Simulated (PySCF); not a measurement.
Relativistic effects on the NMR shieldings of [RuCp(CO)2(H2S)]+ (SMILES [O+]#[C-]->[Ru+2]1234(<-[SH2])(<-[C-]#[O+])<-[cH]5[cH]->1[cH]->2[cH-]->3[cH]->45)

Geometry:
```tsv
atom	x (Å)	y (Å)	z (Å)
Ru1	0.062	0.104	-0.421
C2	0.284	-1.014	1.506
C3	-1.090	-0.602	1.361
C4	-1.116	0.814	1.334
C5	0.232	1.294	1.417
C6	1.086	0.150	1.564
H7	0.639	-2.041	1.590
H8	-1.956	-1.262	1.319
H9	-2.009	1.434	1.244
H10	0.543	2.338	1.453
H11	2.169	0.174	1.682
C12	1.650	0.500	-1.369
O13	2.623	0.739	-1.906
C14	-0.945	1.177	-1.606
O15	-1.576	1.844	-2.277
S16	-0.342	-1.906	-1.661
H17	-1.077	-1.572	-2.750
H18	0.765	-2.153	-2.403
```

Total charge +1.

[PySCF 2.14.0: GIAO shieldings; PBE0/pcSseg-1 (x2c-TZVPall-2c with s functions decontracted on Ru, pcSseg-1 with s functions decontracted on S), gas phase, finite nuclei, PBE0-D3(BJ)/def2-SVP geometry]

Equivalent atoms are averaged.

Isotropic shieldings, spin-free X2C:
```csv
atoms,σ (ppm)
Ru1,-64
S16,711.2
O13/O15,-106.0
C2/C3/C4/C5/C6,90.5
C12/C14,-34.3
H7/H8/H9/H10/H11,25.74
H17/H18,28.64
```

Q: Give the shieldings of the two-component calculation and the changes.

A: 
```csv
atoms,place against the nearest atom past Zn,spin change,"σ, full (ppm)"
Ru1,itself,+558,494
S16,bonded,+41.4,752.6
O13/O15,2 bonds away,+1.6,-104.4
C2/C3/C4/C5/C6,bonded,+1.1,91.6
C12/C14,bonded,+14.8,-19.5
H7/H8/H9/H10/H11,2 bonds away,-0.20,25.54
H17/H18,2 bonds away,+0.36,29.00
```

Spin change: spin–orbit X2C less spin-free X2C; at a heavy nucleus it also holds the spin-dependent field terms, which shield all compounds of the element alike (a few ppm at F already). Among H and C the largest spin change is at C12/C14 (bonded): shielded by 14.8 ppm, so its chemical shift falls against a spin-free estimate.

Q: How much does spin–orbit coupling lower the total energy, and what happens to the HOMO–LUMO gap?

A: With screened-nuclear spin–orbit coupling the energy falls by 9.7 eV, nearly all of it in the cores of the heavy atoms; the gap goes from 5.87 to 5.85 eV.

Time and hardware: of two timed runs behind this (inputs of 18 atoms), the shorter took 3.9 min of wall time and the longer 13 min, on one thread of Arm Neoverse V2. The hosts were shared with other jobs, which can slow a run.
